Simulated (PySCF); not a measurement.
Level of theory: delta-SCF UKS SCAN, pcX-2 on the ionised atom, pcseg-1 elsewhere, spin-free X2C in PySCF 2.14.0. Geometries: GFN2-xTB; isolated species, one conformer each. Values against the vacuum level.

**Question.** Rank by computed C 1s binding energy, lowest first.
A. C3 in `[cH:1]1[cH:2][cH:3][n-:4][cH:5]1`
B. C2 in `[N:1]#[C:2][CH2:3][CH2:4][PH2:5]`
C. C1 in `[CH2:1]=[CH:2][N:3]([SiH3:4])[SiH3:5]`
D. C3 in `[C-:1]#[C:2][CH2:3][N:4]=[CH2:5]`
E. Carbon in `C[SiH2][SiH2-]`

**Answer.** A (284.20 eV), E (285.53 eV), D (287.30 eV), C (289.43 eV), B (292.22 eV).

From the lowest up, the atoms are bonded to: N (aromatic in the SMILES), C (aromatic in the SMILES) and H in a species of charge -1 (284.20); 3 H and Si in a species of charge -1 (285.53); N, C and 2 H in a species of charge -1 (287.30); C (double bond) and 2 H (289.43); N (triple bond) and C (292.22).

The basis sets have no added diffuse functions, a weakness for anions.

Time and hardware: 5 timed runs behind this (inputs of 9 to 14 atoms) took 9.5 to 49 s of wall time each (median 38 s), on one thread of various Arm Neoverse and Intel Xeon processors (where recorded). Some hosts were shared, so the times are rough.
